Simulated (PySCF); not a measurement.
# Ionisation energy along the 12-electron series

Calculated with PySCF 2.14 and a two-component X2C-1e Hamiltonian (Gaussian nucleus, no Breit or QED terms), each ion in its own even-tempered basis scaled to its charge; GMP2 freezes 1s2 and drops the highest virtual spinors. Values in eV. NIST values: (m) measured, (s) semi-empirical, (t) theoretical.

```csv
ion,configuration,GHF (spin-free),GMP2 (spin-free),GHF (screened spin-orbit),GMP2 (screened spin-orbit),NIST
No⁹⁰⁺,[Ne] 3s2,15657.7,15660.6,15652.2,15656.4,15600 ± 300 (t)
Lr⁹¹⁺,[Ne] 3s2,16065.9,16068.7,16060.0,16064.2,16000 ± 300 (t)
Rf⁹²⁺,[Ne] 3s2,16482.9,16485.8,16476.7,16480.9,16400 ± 400 (t)
```

Between Z = 102 and Z = 104 the GMP2 (screened spin-orbit) value grows as Z to the power 2.64.
